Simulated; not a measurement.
Starting geometry of a relaxation: O3Si3, start arrangement: zigzag chain, atoms in the order Si-O-Si-O-Si-O.

```xyz
6

Si    -0.4304     0.0000    -3.7446
O      0.4304     0.0000    -2.2468
Si    -0.4304     0.0000    -0.7489
O      0.4304     0.0000     0.7489
Si    -0.4304     0.0000     2.2468
O      0.4304     0.0000     3.7446
```
Charge 0, spin multiplicity 1.

Method: PBE-D3(BJ)/def2-TZVP, restricted as run.

After 15 energy evaluations the energy has fallen by 34.6 kcal/mol and the atoms rearrange to a network that is planar, 7 bonds (1 O with 1 neighbour, 2 O with 2 neighbours, 1 Si with 2 neighbours, 1 Si with 3 neighbours, 1 Si with 4 neighbours). Against the start: Newly counted as bonds: Si1–Si3 (3.00 → 2.36 Å), Si3–Si5 (3.00 → 2.46 Å). The end point (Cs): first-order saddle, 177i cm⁻¹. The lowest imaginary mode moves mainly O4, O2. The symmetry of the start probably held the run here.
Followed downhill from there, the structure relaxes by a further 16.0 kcal/mol and now the bonds are those of the previous point: three-dimensional, 7 bonds (1 O with 1 neighbour, 2 O with 2 neighbours, 1 Si with 2 neighbours, 1 Si with 3 neighbours, 1 Si with 4 neighbours) (now against before: Si–Si 2.23/2.31 against 2.36/2.46 Å; sorted bond angles differing by up to 29°; O–Si–O–Si torsions 110/128/180° against 180°). The end point (C1): minimum.

Final geometry:
Bonds (Å): Si1–O2 1.686, Si1–Si3 2.309, O2–Si3 1.748, Si3–O4 1.744, Si3–Si5 2.235, O4–Si5 1.673, Si5–O6 1.532; angles (°): O2–Si1–Si3 48.9, Si1–O2–Si3 84.5, Si1–Si3–O2 46.6, Si1–Si3–O4 131.1, Si1–Si3–Si5 164.4, O2–Si3–O4 110.4, O2–Si3–Si5 117.8, O4–Si3–Si5 47.8, Si3–O4–Si5 81.7, Si3–Si5–O4 50.5, Si3–Si5–O6 175.3, O4–Si5–O6 134.2.

Another start of this set ends 72.9 kcal/mol lower at this level (planar, 6 bonds (3 O with 2 neighbours, 3 Si with 2 neighbours); D3h). The multiplicity was held at 1; other spin states were not compared, and one may lie lower. Bonds are judged by distance (1.2 times the sum of covalent radii, 1.32 for bridging hydrogen, 1.5 where pieces are held stiffly; atoms across a flat four-ring of two O, N, S or halogen bridges, and doubly bridged s-block atoms, are not joined).
